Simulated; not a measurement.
Results of a calculation; reference values are marked as such.
Po, 84 electrons, occupied as [Hg] 6p4.

Code: a radial shooting solver on a logarithmic mesh with Libxc functionals. Model: scalar-relativistic Kohn-Sham, BLYP, spin-polarised, spherical densities, finite nucleus; open shells are filled with parallel spins first (spin-orbit coupling, left out, can overturn this in heavy ions); Fermi nuclear charge, rms radius 5.5628 fm.

Energy parts (Ry):
| part | energy |
|---|---|
| total | -44373.1172 |
| kinetic | 50472.9119 |
| electron-nucleus | -111014.5547 |
| Hartree | 16976.1082 |
| exchange-correlation | -807.5826 |

Orbitals (lengths in bohr, moments of r in powers of bohr; r(max) is where P^2 peaks; r(90%) holds 90 % of the orbital's charge):
| orbital | occ. | eigenvalue (Ry) | r(max) | r(90%) | <1/r> |
|---|---|---|---|---|---|
| 1s up | 1 | -6851.454 | 0.009481 | 0.0285 | 105.2 |
| 1s down | 1 | -6851.451 | 0.009481 | 0.0285 | 105.2 |
| 2s up | 1 | -1236.686 | 0.05526 | 0.102 | 24.73 |
| 2s down | 1 | -1236.685 | 0.05526 | 0.102 | 24.73 |
| 2p up | 3 | -1055.395 | 0.04622 | 0.0974 | 21.54 |
| 2p down | 3 | -1055.394 | 0.04622 | 0.0974 | 21.54 |
| 3s up | 1 | -300.1234 | 0.1559 | 0.248 | 9.161 |
| 3s down | 1 | -300.1221 | 0.1559 | 0.248 | 9.161 |
| 3p up | 3 | -248.4849 | 0.1565 | 0.256 | 8.241 |
| 3p down | 3 | -248.4834 | 0.1565 | 0.256 | 8.241 |
| 3d up | 5 | -197.2912 | 0.1275 | 0.240 | 7.719 |
| 3d down | 5 | -197.2898 | 0.1275 | 0.240 | 7.719 |
| 4s up | 1 | -69.75912 | 0.3496 | 0.530 | 3.958 |
| 4s down | 1 | -69.75688 | 0.3496 | 0.530 | 3.958 |
| 4p up | 3 | -52.83563 | 0.3696 | 0.572 | 3.546 |
| 4p down | 3 | -52.83326 | 0.3696 | 0.572 | 3.546 |
| 4d up | 5 | -33.70461 | 0.3748 | 0.616 | 3.193 |
| 4d down | 5 | -33.70197 | 0.3748 | 0.616 | 3.193 |
| 4f up | 7 | -12.70233 | 0.3345 | 0.677 | 2.814 |
| 4f down | 7 | -12.69934 | 0.3345 | 0.677 | 2.814 |
| 5s up | 1 | -12.60682 | 0.7528 | 1.15 | 1.694 |
| 5s down | 1 | -12.60047 | 0.7528 | 1.15 | 1.694 |
| 5p up | 3 | -7.78382 | 0.8391 | 1.32 | 1.455 |
| 5p down | 3 | -7.77763 | 0.8392 | 1.32 | 1.455 |
| 5d up | 5 | -2.42550 | 0.9978 | 1.76 | 1.115 |
| 5d down | 5 | -2.41118 | 0.9973 | 1.75 | 1.119 |
| 6s up | 1 | -1.25792 | 1.792 | 3.00 | 0.6247 |
| 6s down | 1 | -1.19383 | 1.779 | 2.99 | 0.6295 |
| 6p up | 3 | -0.43077 | 2.300 | 4.23 | 0.4525 |
| 6p down | 1 | -0.36262 | 2.298 | 4.39 | 0.4453 |

The highest occupied level is 6p down at -4.934 eV. Summed over all electrons, <r^2> = 76.60 bohr^2, which gives a Langevin (diamagnetic) susceptibility term of -60.7 x 10^-6 cm^3/mol. For comparison, the ionisation energy in NIST's Atomic Spectra Database is 8.418 eV (measured). In exact Kohn-Sham theory the highest level is minus the ionisation energy, but local and semilocal functionals leave it too shallow, through self-interaction and a potential that decays too fast; potentials with the right tail come closer. The electron density at the nucleus is 3.489e+06 e/bohr^3 (large components only). Spin moment in Bohr magnetons: 2.

Time and hardware: the calculation behind this took 0.36 s of wall time on one thread (processor not recorded).
